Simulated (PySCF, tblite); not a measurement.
C₆H₁₁O₂P.
SMILES with atom numbers: `[CH3:1][C:2](=[O:3])[CH2:4][P@@:5]1(=[O:6])[CH2:7][C@H:8]1[CH3:9]` (hydrogens: H10, H11, H12 on C1; H13, H14 on C4; H15, H16 on C7; H17 on C8; H18, H19, H20 on C9)

Structure used (GFN2-xTB), in Å, numbered top down from 1:
```
atom  x, y, z in Å
C1     2.8568    0.4810   -0.8705
C2     1.6594    0.8920   -0.0735
O3     1.1769    1.9950   -0.0871
C4     1.0276   -0.2313    0.7235
P5    -0.1371   -0.9996   -0.4788
O6     0.4775   -1.6947   -1.6197
C7    -1.6893   -1.5283    0.2864
C8    -1.7599   -0.2059   -0.5559
C9    -2.1654    1.0567    0.1559
H10    3.2181    1.3097   -1.4733
H11    3.6485    0.1344   -0.2092
H12    2.5662   -0.3499   -1.5132
H13    1.7463   -0.9962    1.0181
H14    0.4769    0.1509    1.5795
H15   -1.8544   -1.4070    1.3470
H16   -2.1920   -2.3917   -0.1276
H17   -2.2457   -0.3368   -1.5198
H18   -1.6688    1.1422    1.1187
H19   -3.2426    1.0592    0.3231
H20   -1.9042    1.9307   -0.4362
```

Level of theory: PBE0/pcSseg-1 in PySCF (dipole) on a GFN2-xTB geometry, gas phase.

Take the most abundant isotopes and a rigid rotor. The values belong to one conformer with, in the numbering `[CH3:1][C:2](=[O:3])[CH2:4][P@@:5]1(=[O:6])[CH2:7][C@H:8]1[CH3:9]`, C1–C2–C4–P5 -87°, C2–C4–P5–O6 68°.

Task: What are A, B and C (cm⁻¹)?

Result: Ia = 248.06, Ib = 440.40, Ic = 587.05 u·Å²; 505379 MHz·u·Å²/I gives 2037, 1148 and 860.9 MHz, that is A = 0.06796, B = 0.03828, C = 0.02872 cm⁻¹.

Task: Classify the top.

Result: An asymmetric top: κ = (2 × 1148 − 2037 − 860.9)/(2037 − 860.9) = -0.51.

Task: Is it planar, by Δ = Ic − Ia − Ib?

Result: Not planar: Δ = Ic − Ia − Ib = -101.41 u·Å². For a rigid frame Δ = −2 Σ m c², so Σ m c² = 50.70 u·Å² lies off the ab plane: 14.81 from hydrogen and 35.89 from heavier atoms. The atom farthest from that plane is 1.79 Å away.

Task: Give the other two planar moments, Paa and Pbb, and the rms extents of the mass along the axes.

Result: Paa = Σ m a² = (Ib + Ic − Ia)/2 = 389.70 and Pbb = Σ m b² = (Ia + Ic − Ib)/2 = 197.36 u·Å². With the mass M = 146.05 u, the rms extents √(P/M) along a, b and c are 1.63, 1.16, 0.59 Å.

Task: Where do the levels up to J = 5 lie, in MHz?

Result: Above 0(0,0):
J = 1: 1(0,1) 2008, 1(1,1) 2898, 1(1,0) 3185
J = 2: 2(0,2) 5966, 2(1,2) 6628, 2(1,1) 7488, 2(2,1) 10158, 2(2,0) 10216
J = 3: 3(0,3) 11771, 3(1,3) 12190, 3(1,2) 13902, 3(2,2) 16183, 3(2,1) 16462, 3(3,1) 21382, 3(3,0) 21390
J = 4: 4(0,4) 19323, 4(1,4) 19552, 4(1,3) 22366, 4(2,3) 24170, 4(2,2) 24930, 4(3,2) 29514, 4(3,1) 29567, 4(4,1) 36660, 4(4,0) 36661
J = 5: 5(0,5) 28575, 5(1,5) 28687, 5(1,4) 32786, 5(2,4) 34082, 5(2,3) 35626, 5(3,3) 39691, 5(3,2) 39891, 5(4,2) 46832, 5(4,1) 46840, 5(5,1) 56010, 5(5,0) 56010
Those of J = 1 are B + C, A + C and A + B.

Task: Predict some low-J microwave lines.

Result: The dipole components are |μa| = 0.93 D, |μb| = 0.79 D, |μc| = 2.69 D. Intensities carry the squares of the components, which stand as 0.12 : 0.09 : 1.00 (a : b : c). Some lines, for components of 0.1 D or more:

| type | branch | J(Ka,Kc) | MHz | lower level (cm⁻¹) |
| --- | --- | --- | --- | --- |
| c | Q | 2(1,2) ← 2(0,2) | 662 | 0.199 |
| a | Q | 2(1,1) ← 2(1,2) | 860 | 0.221 |
| b | Q | 1(1,0) ← 1(0,1) | 1176 | 0.067 |
| c | Q | 2(2,1) ← 2(1,1) | 2669 | 0.250 |
| b | R | 1(1,1) ← 0(0,0) | 2898 | 0.000 |
| b | R | 2(0,2) ← 1(1,1) | 3068 | 0.097 |
| b | Q | 2(2,1) ← 2(1,2) | 3529 | 0.221 |
| a | R | 2(1,2) ← 1(1,1) | 3730 | 0.097 |
| a | R | 2(1,1) ← 1(1,0) | 4304 | 0.106 |
| b | R | 2(1,2) ← 1(0,1) | 4620 | 0.067 |
| b | R | 2(2,0) ← 1(1,1) | 7318 | 0.097 |

Its GFN2-xTB frequencies are all real (lowest 31 cm⁻¹). Constants of a rigid frame at the computed geometry: no zero-point averaging, no centrifugal distortion. A rigid rotor knows nothing of internal rotation, which can split or shift real lines.

Wall times with 20 atoms in the input: PBE0/pcSseg-1 NMR shielding in PySCF, 39 s, on one thread of Arm Neoverse V1. The hosts were shared with other jobs, which can slow a run.
